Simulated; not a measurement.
Polarisability of neutral nobelium, [Rn] 5f14 7s2, at imaginary frequency. Calculated with a radial shooting solver on a logarithmic mesh with Libxc functionals: scalar-relativistic Kohn-Sham, PBE, spin-polarised, spherical densities, finite nucleus; Fermi nuclear charge, rms radius 5.9 fm (estimated from 0.836 A^(1/3) + 0.57 fm). Response by self-consistent Sternheimer equations with the Hartree and adiabatic LDA kernel, the relativistic mass of each level held fixed and spin-orbit coupling left out.

w (hartree),alpha1(iw) (bohr^3),alpha2(iw) (bohr^5)
0.00266,109.2,2150
0.0143,108.2,2132
0.0360,102.9,2041
0.0697,89.32,1793
0.118,67.85,1377
0.186,45.74,919.7
0.280,28.93,554.2
0.413,18.12,314.4
0.605,11.59,171.8
0.892,7.546,90.90
1.35,4.831,46.09
2.12,2.870,21.69
3.59,1.470,8.859
6.94,0.5689,2.766
17.5,0.1264,0.4963

Static values: alpha1 = 109.2 bohr^3 (16.18 angstrom^3; uncoupled 187.0), alpha2 = 2150 bohr^5, alpha3 = 47690 bohr^7. C6 = 1471, C8 = 142900, triple-dipole C9 = 112800 atomic units. One-pole (London) frequency 4 C6 / (3 alpha1^2) = 0.164 hartree, against 0.151 for minus the highest occupied eigenvalue. Recommended static value: 110 bohr^3 (Schwerdtfeger and Nagle, 2023 table).

Timing: the run behind this took 1.8 s of wall time on one thread (processor not recorded).
